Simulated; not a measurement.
Two members of one family (InH3 adduct), computed with an electronic-structure code in the gas phase; def2 core potentials for In, no spin–orbit coupling. The two geometries come from different levels. Binding counts from free atoms in the multiplicity of their measured ground term, without zero-point energy. A dash marks a value that wasn't run or was left out as unsound. The structures are stationary points that may keep the symmetry of their start. Remarks come from the PBE and PBE0 runs and from stability tests at other levels; not every state was tested. HOMO above LUMO (over both spins in singlets and doublets, within one spin in higher multiplets; at PBE or PBE0), or a gap under 0.15 eV within one spin, warns that the state may not be the lowest or that an electron is smeared out.

First: In(phosphinine)H3 (singlet, charge 0, PBE0-D4/def2-SVP geometry).

```xyz
15

In    3.247    0.580    1.087
P     0.629    0.111    0.209
C    -0.250    0.932   -1.027
C    -1.557    0.610   -1.378
C    -2.290   -0.410   -0.768
C    -1.781   -1.207    0.259
C    -0.496   -1.067    0.775
H     0.261    1.748   -1.550
H    -2.037    1.187   -2.175
H    -3.313   -0.590   -1.109
H    -2.428   -1.982    0.681
H    -0.168   -1.728    1.582
H     2.937    0.035    2.710
H     3.211    2.281    0.729
H     4.034   -0.502   -0.026
```

```csv
level,HOMO (eV),LUMO (eV),gap (eV),vertical IE (eV),vertical triplet (eV),binding per atom (eV)
PBE-D4/def2-SVP,-6.14,-2.89,3.24,–,–,4.14
PBE-D4/def2-TZVP,-6.21,-2.96,3.25,8.66,3.22,4.11
r2SCAN-D4/def2-TZVP,-6.46,-2.88,3.58,–,3.14,4.02
PBE0-D4/def2-SVP,-7.25,-2.15,5.11,–,–,4.07
PBE0-D4/def2-TZVP,-7.30,-2.19,5.12,8.99,3.20,4.04
```

Remarks: gap within one spin near zero at PBE or PBE0 (+1 doublet).

Second: In(AsMe3)H3 (singlet, charge 0, PBE-D4/def2-SVP geometry).

Cartesian coordinates in Å:
```
In -1.324 2.470 -0.341
As -0.013 0.010 -0.003
C 1.633 -0.261 -1.040
C 0.610 -0.418 1.809
C -1.013 -1.619 -0.453
H 2.074 -1.254 -0.829
H 2.356 0.534 -0.776
H 1.396 -0.179 -2.118
H 1.308 0.372 2.146
H -0.261 -0.435 2.493
H 1.120 -1.402 1.830
H -1.925 -1.665 0.172
H -1.316 -1.572 -1.516
H -0.395 -2.522 -0.280
H -1.773 2.236 -2.020
H 0.064 3.478 0.026
H -2.540 2.229 0.900
```

Question: Estimate the same table for the second.

Answer: 
```csv
level,HOMO (eV),LUMO (eV),gap (eV),vertical IE (eV),vertical triplet (eV),binding per atom (eV)
PBE-D4/def2-SVP,-6.03,-0.47,5.56,–,–,3.36
PBE-D4/def2-TZVP,-6.12,-0.63,5.49,8.78,5.44,3.35
r2SCAN-D4/def2-TZVP,-6.39,-0.22,6.17,–,5.80,3.33
PBE0-D4/def2-SVP,-7.19,0.27,7.46,–,–,3.33
PBE0-D4/def2-TZVP,-7.26,0.09,7.35,9.11,5.91,3.32
```

Remarks: gap within one spin near zero at PBE or PBE0 (+1 doublet), gap within one spin near zero at PBE or PBE0 (triplet).

Wall times: PBE-D4/def2-SVP single point (2 runs, 15 to 17 atoms), 1.1 to 2.2 s each; PBE0-D4/def2-SVP single point (2 runs, 15 to 17 atoms), 1.5 to 3.5 s each; PBE-D4/def2-TZVP single point (6 runs, 15 to 17 atoms), 2 to 17 s each; PBE-D4/def2-SVP relaxation (17 atoms), 8 s; r2SCAN-D4/def2-TZVP single point (4 runs, 15 to 17 atoms), 4.3 to 66 s each; PBE0-D4/def2-TZVP single point (6 runs, 15 to 17 atoms), 3.6 to 94 s each; PBE0-D4/def2-SVP relaxation (15 atoms), 48 s. They ran on 4 threads of Arm Neoverse V1 or Intel Xeon 6975P-C. Launch command of the longest: `dft run in.yaml --threads 4 --pin off --events-out ev --progress --plain --max-ram 4787MiB`. This isn't a like-for-like benchmark. The hosts were shared with other jobs. The program was a development build.
